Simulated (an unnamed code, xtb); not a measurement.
**Isomers of C4H6FN2S+ in order of energy**

4 gas-phase structures of C4H6FN2S+, from a drawn sample of its isomers (lower ones may exist). Each was relaxed with GFN2-xTB; where two conformers were screened, the lower at r2SCAN-D4/def2-SVP//GFN2-xTB is listed:

A. `CSc1c[nH+]c(F)[nH]1`, a singlet
B. `Fc1[nH]cc[n+]1CS`, a singlet
C. `Fc1[nH]c(CS)c[nH+]1`, a singlet
D. `Fc1c[nH+]cn1CS`, a singlet

Q: Estimate their order in r2SCAN-D4/def2-SVP//GFN2-xTB energy at these geometries, lowest first.

A: Calculated order at r2SCAN-D4/def2-SVP//GFN2-xTB: A (0.0), C (0.1), B (6.3), D (7.4) kcal/mol. Less than 1 kcal/mol parts A and C, so the order within that pair means little. CCSD(T)/def2-SVP + ΔMP2/def2-TZVPP after further relaxation puts C lowest instead.

Energies above the lowest of each column, in kcal/mol; the last columns are at r2SCAN-D4/def2-SVP geometries:

```csv
structure,GFN2-xTB,HF/STO-3G,r2SCAN-D4/def2-SVP//GFN2-xTB,r2SCAN-D4/def2-SVP,CCSD(T)/def2-SVP + ΔMP2/def2-TZVPP
A,0.2,0.0,0.0,4.5,3.9
C,0.7,10.6,0.1,0.0,0.0
B,0.0,11.8,6.3,7.7,6.3
D,0.3,14.0,7.4,7.7,6.3
```

CCSD(T)/def2-SVP + ΔMP2/def2-TZVPP puts C lowest; GFN2-xTB picks B, HF/STO-3G picks A. CCSD(T)/def2-SVP + ΔMP2/def2-TZVPP orders those it was run on as C (0.0), A (3.9), D (6.3), B (6.3) kcal/mol. Less than 1 kcal/mol parts D and B, so the order within that pair means little. Flexible structures stand in one conformer each, not always the lowest. The ΔMP2 step shifts differences by up to 3.1 kcal/mol, which makes them less sure. ΔMP2 is the change of the MP2 energy from the smaller to the larger basis.

Over these structures GFN2-xTB departs from r2SCAN-D4/def2-SVP//GFN2-xTB by 3.6 kcal/mol on average once a common shift is removed. The r2SCAN-D4/def2-SVP//GFN2-xTB energy: about 2.1 s on a shared host (unnamed code, xtb 6.7.1).

Hardware used for the timed runs behind this: 4 threads of Arm Neoverse V1. The machines were shared, and the unnamed code was a development build.
